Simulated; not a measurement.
Trial structure: [H9Si5]+, multiplicity 3.

```xyz
14

Si     0.1124     2.0291     0.3224
Si     1.9711     0.5909     0.4509
Si     0.9746    -1.5847     0.3815
Si    -1.2714    -1.3906    -0.3785
Si    -1.8067     0.8718    -0.5832
H      0.1163     3.4466     0.6805
H      2.7735     0.9058     1.7069
H      2.8248     0.9255    -0.6953
H      1.7585    -2.4165    -0.5791
H      1.0687    -2.2094     1.6427
H     -1.5038    -2.0115    -1.6652
H     -2.1631    -2.0058     0.5887
H     -1.8667     1.3997    -1.9942
H     -2.9882     1.4490     0.1218
```
Charge +1, spin multiplicity 3.

Where does a relaxation with r2SCAN/def2-TZVP, unrestricted as run take it?

After 20 energy evaluations the energy has fallen by 13.0 kcal/mol and the intended bonds are there. The end point (C1): very flat minimum (lowest mode 2i cm⁻¹; its symmetry is not resolved).

Final geometry:
```xyz
14

Si    -0.1696     1.6209     1.1562
Si     1.7980     0.5973     0.1452
Si     0.9508    -1.5986     0.4420
Si    -1.2673    -1.3953    -0.3153
Si    -1.4959     0.9192    -0.7478
H     -0.1111     3.0469     1.5762
H      2.9234     1.1399     0.9480
H      1.9186     0.9739    -1.2843
H      1.7974    -2.4818    -0.4013
H      1.0376    -1.9299     1.8833
H     -1.4939    -2.1054    -1.5995
H     -2.2483    -1.7654     0.7317
H     -0.8592     1.3479    -2.0169
H     -2.7805     1.6303    -0.5175
```

At this level the state lies 36.8 kcal/mol above the end found at multiplicity 1. At the end point <S²> = 2.01. Bonds are judged by distance (1.2 times the sum of covalent radii, 1.32 for bridging hydrogen, 1.5 where pieces are held stiffly; atoms across a flat four-ring of two O, N, S or halogen bridges, and doubly bridged s-block atoms, are not joined).
